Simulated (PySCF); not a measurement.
Chain-length series, carbosilane methoxy/cyano (end groups after the name). All species are isolated molecules in the gas phase. One relaxed conformer stands for each flexible species; it need not be the lowest. Strings in code marks are SMILES.

The numbers are results of PySCF with B3LYP-D3(BJ)/def2-TZVP // B3LYP-D3(BJ)/def2-SVP, not measurements. B3LYP has the VWN-RPA correlation part, as in Gaussian. Excitations are Tamm–Dancoff values on a coarser integration grid. The basis has no diffuse functions, so Rydberg states are missing or too high.

```csv
species,S1 excitation (TDA) (eV),HOMO–LUMO gap (eV),HOMO (eV),S1–T1 gap (TDA) (eV)
n = 1 (`CO[SiH2]CC#N`),6.98,8.15,-8.35,0.79
n = 2 (`C(C[SiH2]C[SiH2]OC)#N`),6.74,7.74,-8.07,0.57
n = 3 (`CO[SiH2]C[SiH2]C[SiH2]CC#N`),6.80,7.67,-7.93,0.63
```
